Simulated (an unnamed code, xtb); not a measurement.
One start, two levels: SbTe3, start arrangement: zigzag chain, atoms in the order Te-Te-Te-Sb.

```xyz
4

Te    -1.0654    -2.8371    -1.9964
Te    -0.4032    -0.2759    -1.2803
Te     0.4032     0.2759     1.2803
Sb     1.0654     2.8371     1.9964
```
Charge 0, spin multiplicity 2.

With GFN2-xTB in xtb the first stationary point (very flat minimum (lowest mode 12 cm⁻¹; its symmetry is not resolved)) lies 0.403 eV below the start; the network of the start is kept, and the end is a trans-bent chain Te–Te–Te–Sb; point group Cs.

**Question.** What does PBE0-D3(BJ)/def2-TZVP with def2 ECPs, unrestricted (unnamed code) give from the same start?

**Answer.** The same connectivity: the first stationary point (not proven a minimum (small imaginary modes left: 13i cm⁻¹)) lies 0.50 eV below the start; the network of the start is kept, and the end is a trans-bent chain Te–Te–Te–Sb; point group Cs.
Bonds (Å): Te1–Te2 2.588, Te2–Te3 2.762, Te3–Sb4 2.703; angles (°): Te1–Te2–Te3 103.7, Te2–Te3–Sb4 97.8. Spin–orbit coupling is left out, which matters for heavy atoms. The multiplicity was held at 2; other spin states were not compared, and one may lie lower.
GFN2-xTB: This xTB method has no spin polarisation; the multiplicity only sets the occupations.
PBE0-D3(BJ): Another start of this set ends 1.03 eV lower at this level ([Sb]1[Te][Te][Te]1; C2v).
PBE0-D3(BJ): <S²> is 1.70 against 0.75 for a pure state, so the energy is that of a mixture of spin states. Bonds are judged by distance (1.2 times the sum of covalent radii, 1.32 for bridging hydrogen, 1.5 where pieces are held stiffly; atoms across a flat four-ring of two O, N, S or halogen bridges, and doubly bridged s-block atoms, are not joined).
